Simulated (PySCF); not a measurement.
C₃H₃ (SMILES [C-]#CC), charge -1, singlet, geometry from GFN2-xTB.

Here is a job for PySCF. Its `frozen=4` leaves the three C 1s cores and also the lowest valence orbital out of the correlation treatment.
```python
from pyscf import gto, scf, cc

mol = gto.M(
    atom='''
C     0.001792   -0.000830    0.348052
C     0.008117   -0.003758    1.576479
C    -0.005887    0.002725   -1.143303
H     0.039631    1.028479   -1.560260
H     0.855571   -0.549931   -1.568224
H    -0.919337   -0.467375   -1.558888
''',
    basis='6-31g',
    charge=-1,
    spin=0,
    verbose=4,
)

mf = scf.RHF(mol)
mf.kernel()

mycc = cc.CCSD(mf, frozen=4)
mycc.kernel()
et = mycc.ccsd_t()
print('E(CCSD(T)) = %.10f' % (mycc.e_tot + et))
mf.analyze()
```

Question: What does this run give for the total energy, MP2 correlation energy, SCF-reference HOMO energy, SCF-reference HOMO-LUMO gap, T1 diagnostic, nuclear repulsion energy?

Answer: 
```yaml
total_energy: -115.425755 Ha
MP2 correlation energy: -0.2290 Eh
SCF-reference HOMO energy: -2.32 eV
SCF-reference HOMO-LUMO gap: 13.62 eV
T1 diagnostic: 0.014
nuclear_repulsion_energy: 52.0511 Eh
```
